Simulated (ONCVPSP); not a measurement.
How hard is this thulium (Tm) ONCV potential?

```
Element                 : thulium (Tm)
Generator               : ONCVPSP 4.0.1
Type                    : optimised norm-conserving Vanderbilt (ONCV)
Functional              : PW91
Relativity              : scalar-relativistic
Frozen core             : [Kr] 4d10 5s2
Valence charge          : 21
Reference configuration : 4f13 5p6 6s1 (charge +1)
Partial waves           : 6s: rc 3.20 bohr, ncon 4, nbas 8, qcut 1.7 1/bohr, 1 projector; 5p: rc 1.60 bohr, ncon 3, nbas 6, qcut 5.8 1/bohr, 1 projector; d scattering state at 0.02 Ha: rc 2.90 bohr, ncon 4, nbas 7, qcut 3.4 1/bohr, 1 projector; 4f: rc 0.85 bohr, ncon 3, nbas 7, qcut 22.8 1/bohr, 2 projectors, debl 1 Ha
Local potential         : polynomial inside 0.65 bohr (lpopt 5, dvloc0 1 Ha)
Core correction         : Teter function, fcfact 5.25, rcfact 1.65
```

In the d channel the program set the typed energies aside and used -0.243 Ha.

Q: For each optimised wave give the share of its norm inside rc, the residual kinetic energy above qcut (Ha) and the cutoffs (Ha) for errors of 10, 1, 0.1 and 0.01 mHa per electron.

A:

| wave | norm inside rc | residual KE | 10 mHa | 1 mHa | 0.1 mHa | 0.01 mHa |
| --- | --- | --- | --- | --- | --- | --- |
| 6s | 0.415 | 5.4e-03 | 1.2 | 4.6 | 15.4 | 18.0 |
| 5p | 0.649 | 4.2e-04 | 6.2 | 14.7 | 41.4 | 81.9 |
| d projector 1 | 0.612 | 3.1e-03 | 4.9 | 9.6 | 19.2 | 23.5 |
| 4f | 0.661 | 1.6e-05 | 169.2 | 195.7 | 217.5 | 471.9 |
| f projector 2 | 0.034 | 9.7e-09 | 132.1 | 166.2 | 194.2 | 215.8 |

The occupied waves need 196 Ha and 218 Ha for 1 and 0.1 mHa. Note: ghosts flagged at negative energy: s at -954.5 eV, s at -223.1 eV, p at -320.9 eV, d at -30.2 eV; no localised positive-energy state flagged. A true bound ghost makes a file unfit for plane-wave use. Tests left out (the all-electron energies of this program are off by 10 to 40 meV for near-neutral 4f atoms).

Cost: the ONCVPSP run behind this took 5 s of wall time on one thread (processor not recorded).
